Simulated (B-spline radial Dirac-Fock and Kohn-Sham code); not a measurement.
## Radiative decay of the 2p3/2 hole in Sg⁷⁺

System: seaborgium as Sg⁷⁺, configuration [Rn] 5f13 (tabulated as the ground configuration, which this calculation does not bear out).

Method: one-electron (LDA, Dirac) transition rates at Dirac-Fock energies. Computed with an atomic code on a B-spline grid.

```
 line  multipole  energy (eV)  width (meV)  share (%)
   Lℓ         E1      15189.0          383       5.54
L3-M2         E2      15665.4         5.17     0.0748
L3-M3         E2      17557.4         4.90     0.0709
  Lα2         E1      18281.6          511       7.39
  Lα1         E1      18623.2         4470       64.7
  Lβ6         E1      21472.4         99.4       1.44
L3-N3         E2      22229.0         1.41     0.0204
 Lβ15         E1      22578.6          108       1.56
  Lβ2         E1      22669.2         1010       14.7
L3-N6         E2            –         2.32     0.0336
L3-N7         E2            –         12.5      0.181
  Lβ7         E1      23316.8         28.4      0.411
L3-O4         E1      23702.3         24.8      0.358
  Lβ5         E1      23723.5          233       3.37
L3-P1         E1      23830.3         6.57     0.0951
L3-O7         E2      23895.0         2.22     0.0321
```

The listed lines hold 100.0 % of the radiative rate. A dash stands for an energy that rests on an unreliable hole state. The radiative width is 6.91 eV in the length form and 7.02 eV in the velocity form; the two differ because the transition energies are not eigenvalue differences of the potential that gave the orbitals.
